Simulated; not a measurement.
Consider the substitution at a C–C bond: `C[CH](C)[AlH][OH]` + `CO[SiH](N)F` → `CN[SiH](F)OC` + `C[CH2][AlH][OH]`.

Computed with an electronic-structure code on PBE0-D4/def2-TZVP structures; ΔE is electronic, products minus reactants. CCSD(T)/CBS adds triple-zeta CCSD(T) − MP2 to the extrapolated MP2 energy (def2 sets, frozen cores). DFT in def2-TZVPP. HSE06 is defined as in plane-wave codes. One conformer a species, not always the lowest.

**Question.** Is it downhill or uphill in electronic energy at CCSD(T)/CBS, and by how much? (Estimate.)

**Answer.** Computed: Uphill: ΔE = +33.0 kJ/mol.

**Question.** What do these levels give: LDA (SPW92), HSE06-D4, PBE-QIDH, PBE0, RPA@PBE/def2-TZVPP, HF/def2-TZVPP? (An estimate is asked.)

**Answer.** Computed: LDA (SPW92) 31.0, HSE06-D4 29.7, PBE-QIDH 31.9, PBE0 28.7, RPA@PBE/def2-TZVPP 28.7, HF/def2-TZVPP 24.0 kJ/mol.

Largest T1 diagnostic among the species: 0.011.

Leaving LDA and LC-ωPBE aside and taking each functional with its dispersion term where it has one, the values, not all of them listed here, spread over 5.4 kJ/mol, from BLYP-D4 to PBE-QIDH. LDA lies +3.2 kJ/mol from PBE without D4. At CCSD(T), def2-SVP lies −6.7 kJ/mol from the extrapolated value and def2-TZVPP −1.1 kJ/mol.

Wall-clock times of runs on species here: PBE0-D4/def2-TZVP vibrational analysis (4 runs), 87 s to 3.1 min each. They ran on 2 to 4 threads of AMD EPYC 7B13 or AMD EPYC 7R13 (where recorded), plus one NVIDIA H100 GPU for one of the runs. Some shared hosts and GPUs; development build.
